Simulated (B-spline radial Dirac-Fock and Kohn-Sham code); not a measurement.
## How the binding energies of Rn⁶⁹⁺ add up

System: the Rn⁶⁹⁺ ion, configuration [Ne] 3s2 3p5; nuclear rms radius 5.6915 fm (A = 222).

The run's input, task.json:

```json
{"items": [{
  "Z": 86,
  "q": 69,
  "cfg": [[1, 0, 2], [2, 0, 2], [2, 1, 6], [3, 0, 2], [3, 1, 5]],
  "A": 222,
  "rrms": 5.6915,
  "do": ["binding"]
}]}
```

Launch: `python xray_run.py task.json out`

The computed values come from a radial B-spline solver: multi-electron Dirac-Fock with separately optimised hole states, Breit and Lamb-shift corrections added in first order. No correlation. Energies are counted from the vacuum level. Subshells whose hole state is unreliable or did not converge are left out.

All terms are in eV, carry their sign (relaxation lowers the binding energy) and add up to the binding energy; ⟨r⟩ is the mean radius of the orbital in the initial state.

```
subshell  −ε (Koopmans)  relaxation    Breit  self-energy  vacuum polarisation  binding energy  ⟨r⟩ (bohr)
      1s       104944.0      -37.13  -380.73      -261.58                59.39        104324.0       0.015
      2s        23849.7       -8.01   -45.73       -41.88                 9.04         23763.1       0.062
   2p1/2        23182.5      -10.95   -73.23        -2.68                 0.83               ?       0.051
      3s         9425.0       -0.98   -11.00       -11.25                 2.38          9404.2       0.152
      3p         8671.5       -1.05   -12.37        -1.29                 0.04          8656.8       0.156
```

Q: Which binding energy belongs in the row of 2p1/2?

A: 23096.5 eV, the sum of the terms in that row (to rounding).

For the deepest level, K (1s), the Breit terms make up -0.365 % of the binding energy, QED -0.194 % and orbital relaxation -0.036 %.

Going to the tabulated ground configuration of the next ion removes an electron from M2,3 (3p), computed at 8656.8 eV. NIST lists 8410 ± 50 eV as the ionisation energy of this species (theoretical), -246.79 eV from the computed value. Where a p, d or f shell is open in either ion the computed value averages over both j values and all terms, while the table refers to the lowest levels; that difference holds spin-orbit splitting (largest in heavy or highly charged ions), term energies where several electrons share open shells, and correlation, and it can reach 10 % or more.
